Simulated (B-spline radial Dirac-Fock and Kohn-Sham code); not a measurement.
**Subshell photoionisation cross sections of Fl against photon energy**

System: atomic flerovium, configuration 1s2 2s2 2p6 3s2 3p6 3d10 4s2 4p6 4d10 4f14 5s2 5p6 5d10 5f14 6s2 6p6 6d10 7s2 7p2 (predicted ground configuration).

The computed values come from a radial atomic solver: independent-particle photoionisation in a Dirac-Hartree-Slater potential with a Latter tail, all multipoles, thresholds from Dirac-Fock ΔSCF. Values are in kb; a dash marks an energy below the computed threshold.

```tsv
hν (eV)	4d5/2	4f7/2	5f7/2	6p1/2	7s
34.9	–	–	–	–	1200
48.7	–	–	–	–	502
51.4	–	–	–	–	441
62.7	–	–	–	–	272
79.9	–	–	–	–	151
108	–	–	525	–	75.9
273	–	–	537	192	11.5
816	–	–	351	7.83	1.65
887	–	–	324	6.30	1.44
1260	–	1710	198	2.85	0.811
1270	–	1660	195	2.81	0.800
1620	–	890	123	1.85	0.539
3620	90.7	96.3	16.5	0.727	0.147
3730	85.5	87.7	15.1	0.704	0.140
3860	79.9	78.7	13.7	0.678	0.132
5090	44.8	32.1	5.93	0.493	0.0836
6830	22.7	11.7	2.28	0.342	0.0513
9670	9.28	3.29	0.683	0.213	0.0286
46800	0.0688	0.00513	0.00122	0.0122	0.00149
68100	0.0184	0.000989	0.000240	0.00535	0.000683
89600	0.00687	0.000295	7.22e-05	0.00285	0.000377
92000	0.00624	0.000263	6.43e-05	0.00267	0.000356
147000	0.00115	3.42e-05	8.45e-06	0.000874	0.000126
```

At 147000 eV the multipoles beyond E1 give 64.0 % of 4d5/2, 79.2 % of 4f7/2, 79.1 % of 5f7/2, 27.1 % of 6p1/2, 9.7 % of 7s.

Run: 7.8 s of CPU time on 1 thread of Intel(R) Xeon(R) 6975P-C (shared host), peak memory 0.52 GiB.
